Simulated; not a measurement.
Results of a calculation; reference values are marked as such.
Q: Species: the radium ion Ra+. Configuration: [Hg] 6p5 7s1 6d1 (not the ground configuration). Code: a radial shooting solver on a logarithmic mesh with Libxc functionals. Model: scalar-relativistic Kohn-Sham, BLYP, spin-polarised, spherical densities, finite nucleus; open shells are filled with parallel spins first (spin-orbit coupling, left out, can overturn this in heavy ions); Fermi nuclear charge, rms radius 5.7211 fm. Some entries of the table are withheld. Estimate them.

| orbital | occ. | eigenvalue (eV) | <r^2> (bohr^2) |
|---|---|---|---|
| 1s up | 1 | -104137.9 | 0.0002963 |
| 1s down | 1 | -104137.9 | 0.0002963 |
| 2s up | 1 | -19147.83 | 0.004453 |
| 2s down | 1 | -19147.80 | 0.004453 |
| 2p up | 3 | -16144.74 | 0.003896 |
| 2p down | 3 | -16144.71 | 0.003896 |
| 3s up | 1 | -4756.229 | 0.02853 |
| 3s down | 1 | -4756.200 | 0.02853 |
| 3p up | 3 | -3912.115 | 0.03012 |
| 3p down | 3 | -3912.083 | 0.03012 |
| 3d up | 5 | -3126.856 | 0.02501 |
| 3d down | 5 | -3126.823 | 0.02501 |
| 4s up | 1 | -1173.019 | 0.1334 |
| 4s down | 1 | -1172.968 | 0.1334 |
| 4p up | 3 | -896.6852 | 0.1544 |
| 4p down | 3 | -896.6333 | 0.1543 |
| 4d up | 5 | -600.8491 | 0.1700 |
| 4d down | 5 | -600.7909 | 0.1700 |
| 4f up | 7 | -281.0779 | 0.1772 |
| 4f down | 7 | -281.0153 | 0.1772 |
| 5s up | 1 | -250.7471 | 0.5982 |
| 5s down | 1 | -250.6054 | 0.5982 |
| 5p up | 3 | -168.1353 | 0.7649 |
| 5p down | 3 | -167.9939 | 0.7644 |
| 5d up | 5 | -77.6790 | 1.128 |
| 5d down | 5 | -77.4694 | 1.123 |
| 6s up | 1 | -43.1397 | 3.084 |
| 6s down | 1 | -42.3367 | 3.058 |
| 6p up | 3 | -24.3639 | (1) |
| 6p down | 2 | -23.3543 | (2) |
| 7s up | 1 | -8.6938 | 18.52 |
| 7s down | 0 | -7.7896 | 19.26 |
| 6d up | 1 | (3) | 12.64 |
| 6d down | 0 | (4) | 13.25 |
| 7p up | 0 | -5.1757 | (5) |

A: 
(1) 6p up <r^2> (bohr^2): 4.741
(2) 6p down <r^2> (bohr^2): 4.710
(3) 6d up eigenvalue (eV): -7.4464
(4) 6d down eigenvalue (eV): -6.4115
(5) 7p up <r^2> (bohr^2): 31.51

Run time: the calculation behind this took 0.33 s (wall time) on one thread (processor not recorded).
